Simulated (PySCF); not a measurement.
Compounds:

A. `C=C=C/C=C/F`
B. `[SiH3]C#C[SiH2]C(Cl)Cl`
C. `C=C=Cn1cccc1`

Spectrum 1. 13C{1H} NMR (computed): δ 117.0 (C), 113.8 (C), 72.3 (CH).

Spectrum 2. 13C{1H} NMR (computed): δ 226.0 (C), 160.0 (CH), 116.6 (CH), 92.4 (CH), 80.9 (CH2).

Spectrum 3. 13C{1H} NMR (computed): δ 218.0 (C), 122.3 (CH), 116.7 (CH), 105.7 (CH), 93.2 (CH2).

PySCF 2.14.0 with density-fitted response routines calculation with PBE0/pcSseg-1 with gauge-including orbitals and coordinates at the GFN2-xTB level; relativity neglected, averaged over atoms made equivalent by symmetry, fast rotation or ring inversion, one computed conformer, no solvent.

δ = σ(ref) − σ, references computed at the same level: 13C (σ = 186.93 ppm) vs TMS. Splittings of carbon signals by F and P are missing where no couplings were computed. Shifts are as computed. Against solution values, carbons near 30 ppm lie about +3 ppm off and those near 130 ppm about +5 ppm; carbons on Cl a further +6 ppm (rms about the fit 2.1 ppm; single classes can miss by 10 ppm). Of 1328 compounds with measured shifts, 309 miss one by over three times the rms of a fit or turn the order of signals round; such compounds aren't used in these exercises. Signals without a measured value on file couldn't be tested in this way; 1H shifts scatter by 0.2 ppm about their fit, and single ones miss by 0.5 ppm. Carbons bonded to Cl come out too deshielded.

Q: Which spectrum belongs to which compound?

A: 1–B, 2–A, 3–C.

- Spectrum 1 (B): 3 13C signals; δC 72.3 is an sp3 CH bonded to 2 Cl and Si; δC 117.0 is an alkyne carbon.
- Spectrum 2 (A): 5 13C signals; δC 226.0 is a central carbon of an allene; δC 160.0 is an alkene CH.
- Spectrum 3 (C): 5 13C signals; δC 218.0 is a central carbon of an allene; δC 122.3 is an aromatic CH next to a ring nitrogen.

Time and hardware: 3 timed runs behind this (PBE0/pcSseg-1 NMR shielding; inputs of 11 to 15 atoms) took 13 to 26 s of wall time each, on one thread of Arm Neoverse V1 or Intel Xeon Platinum 8488C (where recorded). Some hosts were shared, so the times are rough.
